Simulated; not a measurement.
Reactions of C3H10BNSi, SMILES `BN(C=C)[SiH2]C`.

Computed with an electronic-structure code on PBE0-D4/def2-TZVP structures; ΔE is electronic, products minus reactants. CCSD(T)/CBS adds triple-zeta CCSD(T) − MP2 to the extrapolated MP2 energy (def2 sets, frozen cores). This one scheme is used for every species. DFT in def2-TZVPP. B3LYP here is the variant with VWN-RPA as its local correlation; programs differ in this. def2 core potentials past Kr. For Ge, Te outer-core shells are correlated without core-valence functions, which leaves a few kJ/mol of doubt a bond. Scalar relativity is left out up to krypton. Each species was taken in one conformer, which may not be the lowest. Close contacts that the SMILES don't draw, and that count in the energies: H···Al 2.02 Å in `B[NH][Al]([F])[SH]`.

| reaction | CCSD(T)/CBS(def2) (kcal/mol) |
| --- | --- |
| `BN(C=C)[SiH2]C` + `F[SiH2][SiH3]` → `C[SiH2][SiH](F)[SiH3]` + `BNC=C` | 9.7 |
| `BN(C=C)[SiH2]C` + `[AlH2][SiH2]Cl` → `C[SiH2][SiH]([AlH2])Cl` + `BNC=C` | ? |
| `BN(C=C)[SiH2]C` + H₂ → `BN([SiH3])C=C` + CH₄ | -5.0 |
| `BN(C=C)[SiH2]C` + `[NH2][Al]([F])[SH]` → `B[NH][Al]([F])[SH]` + `C=CN[SiH2]C` | 3.3 |
| `BN(C=C)[SiH2]C` + `O[Si](O)(O)S` → `C=CS[Si](O)(O)O` + `BN[SiH2]C` | ? |
| `BN(C=C)[SiH2]C` + `C=C[Te][GeH3]` → `C=C[Te][SiH2]C` + `B[N]([GeH3])C=C` | 8.9 |
| `BN(C=C)[SiH2]C` + `C[SiH2][SiH2][SiH3]` → `C[SiH2][SiH2]C` + `BN(C=C)[SiH2][SiH3]` | 4.6 |
| `BN(C=C)[SiH2]C` + `C=NC` → `C=NC[SiH2]C` + `BNC=C` | ? |
| `BN(C=C)[SiH2]C` + `[CH3][AlH][O][SiH2][SiH3]` → `[CH3][AlH][O][SiH2]C` + `BN(C=C)[SiH2][SiH3]` | -1.0 |
| `BN(C=C)[SiH2]C` + `CBN` → `CBN[SiH2]C` + `BNC=C` | -1.4 |

Q: Fill in the missing values. (An estimate is asked.)

A: The calculation gave: `BN(C=C)[SiH2]C` + `[AlH2][SiH2]Cl` → `C[SiH2][SiH]([AlH2])Cl` + `BNC=C`: +7.4 kcal/mol; `BN(C=C)[SiH2]C` + `O[Si](O)(O)S` → `C=CS[Si](O)(O)O` + `BN[SiH2]C`: -0.1 kcal/mol; `BN(C=C)[SiH2]C` + `C=NC` → `C=NC[SiH2]C` + `BNC=C`: +10.6 kcal/mol.

Largest T1 diagnostic: 0.014, for `BN(C=C)[SiH2][SiH3]`.

Wall-clock times of runs on species here (2 to 16 atoms): PBE0-D4/def2-TZVPP single point (27 runs), 0.05 to 12 s each on 2 to 4 threads, plus one NVIDIA H100 GPU for 7 of the runs; PBE0-D4/def2-TZVP vibrational analysis (19 runs), 0.15 s to 5.8 min each on 2 to 4 threads, plus one NVIDIA H100 GPU for 3 of the runs. They ran on various AMD EPYC, Arm Neoverse and Intel Xeon processors (where recorded). Some hosts and some GPUs were shared, and the program was a development build.
